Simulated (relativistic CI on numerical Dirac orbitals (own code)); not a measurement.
**Md55+: computed level list**

Method of calculation: Dirac-Coulomb-Breit CI, KLI orbitals optimised for each configuration, model QED (radiative potential, 1s self-energy scaled to tabulated hydrogen-like ionisation energies), unscaled Slater integrals (own radial code, finite nucleus).

Configuration list (outside the closed core [Ar] 3d10): 4s²4p⁶4d¹⁰, 4s²4p⁶4d⁹4f, 4s²4p⁵4d¹⁰4f, 4s4p⁶4d¹⁰4f, 4s²4p⁶4d⁹5s, 4s²4p⁶4d⁹5p, 4s²4p⁶4d⁹5d, 4s²4p⁵4d¹⁰5s, 4p⁶4d¹⁰4f², 4p⁶4d⁹4f³, 4p⁵4d¹⁰4f³, 4p⁶4d⁹4f²5s, 4p⁶4d⁹4f²5p, 4p⁶4d⁹4f²5d. Double excitations out of closed p, d and f shells are left out; levels of such configurations are missing from the list, as are those of other unlisted configurations, and high levels can miss mixing partners. These lack a partner that the ground configuration has and come out too high: 4s²4p⁵4d¹⁰5s.

```tsv
No.	Configuration	Term	J	E (eV)	%	Next component (%)	Landé g	jj configuration (%)
1	4s²4p⁶4d¹⁰	¹S	0	0.00	100			closed (100)
2	4s²4p⁶4d⁹4f	³P°	0	322.35	100			4d5/2^5 4f5/2 (100)
3	4s²4p⁶4d⁹4f	³P°	1	327.98	70	30 ³D°	1.191	4d5/2^5 4f5/2 (95)
4	4s²4p⁶4d⁹4f	³H°	5	333.35	54	41 ¹H°	1.018	4d5/2^5 4f5/2 (100)
5	4s²4p⁶4d⁹4f	³D°	2	334.90	53	26 ³F°	1.068	4d5/2^5 4f5/2 (99)
6	4s²4p⁶4d⁹4f	³F°	3	339.21	56	17 ³G°	1.049	4d5/2^5 4f5/2 (98)
7	4s²4p⁶4d⁹4f	³G°	4	340.11	50	26 ¹G°	1.019	4d5/2^5 4f5/2 (100)
8	4s²4p⁶4d⁹4f	³H°	6	356.88	100		1.158	4d5/2^5 4f7/2 (100)
9	4s²4p⁶4d⁹4f	¹D°	2	358.63	51	33 ³P°	1.115	4d5/2^5 4f7/2 (98)
10	4s²4p⁶4d⁹4f	³F°	4	365.01	66	31 ¹G°	1.151	4d5/2^5 4f7/2 (100)
11	4s²4p⁶4d⁹4f	³G°	5	367.75	81	17 ¹H°	1.155	4d5/2^5 4f7/2 (100)
12	4s²4p⁶4d⁹4f	³D°	3	368.87	47	43 ¹F°	1.127	4d5/2^5 4f7/2 (98)
13	4s²4p⁶4d⁹4f	³D°	1	381.97	59	27 ³P°	0.829	4d5/2^5 4f7/2 (72)
14	4s²4p⁶4d⁹4f	³H°	4	419.79	82	15 ¹G°	0.828	4d3/2^3 4d5/2^6 4f5/2 (99)
15	4s²4p⁶4d⁹4f	³F°	2	423.33	50	40 ¹D°	0.868	4d3/2^3 4d5/2^6 4f5/2 (99)
16	4s²4p⁶4d⁹4f	³G°	3	431.46	69	26 ¹F°	0.825	4d3/2^3 4d5/2^6 4f5/2 (99)
17	4s²4p⁶4d⁹4f	³P°	2	443.88	44	42 ³D°	1.249	4d3/2^3 4d5/2^6 4f7/2 (98)
18	4s²4p⁶4d⁹4f	³H°	5	448.78	45	41 ¹H°	1.034	4d3/2^3 4d5/2^6 4f7/2 (100)
19	4s²4p⁶4d⁹4f	³F°	3	453.49	40	35 ³D°	1.131	4d3/2^3 4d5/2^6 4f7/2 (99)
20	4s²4p⁶4d⁹4f	³G°	4	455.11	47	28 ¹G°	1.066	4d3/2^3 4d5/2^6 4f7/2 (100)
21	4s²4p⁶4d⁹4f	¹P°	1	472.88	86	11 ³D°	0.956	4d3/2^3 4d5/2^6 4f5/2 (77)
22	4s²4p⁵4d¹⁰4f	³D	1	723.17	100		0.491	4p3/2^3 4f5/2 (100)
23	4s²4p⁵4d¹⁰4f	³G	4	730.41	55	41 ¹G	1.028	4p3/2^3 4f5/2 (100)
24	4s²4p⁵4d¹⁰4f	³D	2	731.35	58	40 ³F	0.954	4p3/2^3 4f5/2 (94)
25	4s²4p⁵4d¹⁰4f	³F	3	735.50	51	23 ³G	0.993	4p3/2^3 4f5/2 (100)
26	4s²4p⁵4d¹⁰4f	³G	5	753.63	100		1.191	4p3/2^3 4f7/2 (100)
27	4s²4p⁵4d¹⁰4f	¹F	3	758.85	45	41 ³D	1.131	4p3/2^3 4f7/2 (100)
28	4s²4p⁵4d¹⁰4f	³F	4	763.98	70	25 ¹G	1.170	4p3/2^3 4f7/2 (100)
29	4s²4p⁵4d¹⁰4f	¹D	2	765.85	64	21 ³D	0.976	4p3/2^3 4f7/2 (94)
30	4s²4p⁶4d⁹5s	³D	3	978.12	100		1.325	4d5/2^5 5s (100)
31	4s²4p⁶4d⁹5s	¹D	2	980.02	58	42 ³D	1.060	4d5/2^5 5s (100)
32	4s²4p⁶4d⁹5s	³D	1	1066.81	100		0.488	4d3/2^3 4d5/2^6 5s (100)
33	4s²4p⁶4d⁹5s	³D	2	1067.99	58	42 ¹D	1.088	4d3/2^3 4d5/2^6 5s (100)
34	4s²4p⁶4d⁹5p	³P°	2	1069.56	50	34 ³D°	1.289	4d5/2^5 5p1/2 (100)
35	4s²4p⁶4d⁹5p	³F°	3	1070.90	45	33 ¹F°	1.100	4d5/2^5 5p1/2 (100)
36	4s²4p⁶4d⁹5p	³F°	2	1158.57	76	19 ¹D°	0.754	4d3/2^3 4d5/2^6 5p1/2 (100)
37	4s²4p⁶4d⁹5p	³D°	1	1161.65	49	32 ¹P°	0.833	4d3/2^3 4d5/2^6 5p1/2 (100)
38	4s²4p⁵4d¹⁰4f	³G	3	1197.36	73	20 ¹F	0.817	4p1/2 4p3/2^4 4f5/2 (100)
39	4s²4p⁵4d¹⁰4f	³F	2	1207.40	44	35 ¹D	0.879	4p1/2 4p3/2^4 4f5/2 (100)
40	4s²4p⁵4d¹⁰4f	³D	3	1224.56	53	31 ³F	1.191	4p1/2 4p3/2^4 4f7/2 (100)
41	4s²4p⁵4d¹⁰4f	³G	4	1227.10	41	34 ¹G	1.075	4p1/2 4p3/2^4 4f7/2 (100)
42	4s²4p⁶4d⁹5p	³F°	4	1261.92	100		1.243	4d5/2^5 5p3/2 (100)
43	4s²4p⁶4d⁹5p	¹D°	2	1262.97	48	40 ³P°	1.200	4d5/2^5 5p3/2 (99)
44	4s²4p⁶4d⁹5p	¹P°	1	1263.32	59	32 ³P°	1.113	4d5/2^5 5p3/2 (99)
45	4s²4p⁶4d⁹5p	³D°	3	1266.52	71	27 ¹F°	1.232	4d5/2^5 5p3/2 (100)
46	4s²4p⁶4d⁹5p	³P°	0	1347.35	100			4d3/2^3 4d5/2^6 5p3/2 (100)
47	4s²4p⁶4d⁹5p	³P°	1	1351.05	47	43 ³D°	1.020	4d3/2^3 4d5/2^6 5p3/2 (98)
48	4s²4p⁶4d⁹5p	³F°	3	1351.88	53	40 ¹F°	1.060	4d3/2^3 4d5/2^6 5p3/2 (100)
49	4s²4p⁶4d⁹5p	³D°	2	1353.71	51	21 ¹D°	1.067	4d3/2^3 4d5/2^6 5p3/2 (96)
50	4s²4p⁵4d¹⁰5s	³P°	2	1375.00	95	2 4s²4p⁶4d⁹5p ³D°	1.480	4p3/2^3 5s (95)
51	4s²4p⁵4d¹⁰5s	¹P°	1	1377.70	65	32 ³P°	1.161	4p3/2^3 5s (97)
52	4s²4p⁶4d⁹5d	³P	1	1397.08	48	39 ³S	1.555	4d5/2^5 5d3/2 (99)
53	4s4p⁶4d¹⁰4f	³F°	2	1397.51	100		0.658	4s 4f5/2 (100)
54	4s²4p⁶4d⁹5d	³G	4	1400.08	51	41 ¹G	1.039	4d5/2^5 5d3/2 (100)
55	4s4p⁶4d¹⁰4f	³F°	3	1400.62	72	28 ¹F°	1.050	4s 4f5/2 (97)
56	4s²4p⁶4d⁹5d	³D	2	1401.64	50	28 ³P	1.176	4d5/2^5 5d3/2 (100)
57	4s²4p⁶4d⁹5d	³F	3	1403.39	49	22 ¹F	1.079	4d5/2^5 5d3/2 (100)
58	4s4p⁶4d¹⁰4f	³F°	4	1424.18	100		1.241	4s 4f7/2 (100)
59	4s4p⁶4d¹⁰4f	¹F°	3	1430.38	72	28 ³F°	1.016	4s 4f7/2 (98)
60	4s²4p⁶4d⁹5d	¹P	1	1435.28	56	25 ³S	1.160	4d5/2^5 5d5/2 (99)
61	4s²4p⁶4d⁹5d	³G	5	1436.37	100		1.193	4d5/2^5 5d5/2 (100)
62	4s²4p⁶4d⁹5d	³D	3	1439.73	61	36 ¹F	1.189	4d5/2^5 5d5/2 (100)
63	4s²4p⁶4d⁹5d	¹D	2	1440.16	48	44 ³P	1.184	4d5/2^5 5d5/2 (100)
64	4s²4p⁶4d⁹5d	³F	4	1441.14	81	19 ¹G	1.195	4d5/2^5 5d5/2 (100)
65	4s²4p⁶4d⁹5d	³P	0	1454.79	78	22 ¹S		4d5/2^5 5d5/2 (85)
66	4s²4p⁶4d⁹5d	³G	3	1488.48	82	16 ¹F	0.790	4d3/2^3 4d5/2^6 5d3/2 (100)
67	4s²4p⁶4d⁹5d	³D	1	1488.49	54	38 ¹P	0.808	4d3/2^3 4d5/2^6 5d3/2 (100)
68	4s²4p⁶4d⁹5d	³F	2	1493.01	66	29 ¹D	0.794	4d3/2^3 4d5/2^6 5d3/2 (100)
69	4s²4p⁶4d⁹5d	¹S	0	1516.64	78	22 ³P		4d3/2^3 4d5/2^6 5d3/2 (85)
70	4s²4p⁶4d⁹5d	³P	1	1523.90	52	28 ³S	1.450	4d3/2^3 4d5/2^6 5d5/2 (100)
```

Energies count from the lowest computed level; ° marks odd parity. Filled j subshells are mostly left out of the jj labels.

The mean weight of the leading LS term, summed over parents, in these 70 levels is 66 %, and that of the leading jj configuration (from the same eigenvectors) 98 %, so jj coupling describes them better and the LS labels are nominal.

At this charge energies of transitions that change n are usually good to better than 1 %, and those within a shell (Δn = 0) to a few per cent.

LS names give the leading component of a level, which can be under half, so a name can repeat, a term be missing and a line seem to break the LS rules.

Run time: the run behind this took 2 s on one thread of Arm Neoverse V2. The host was shared with other jobs, which can slow a run.
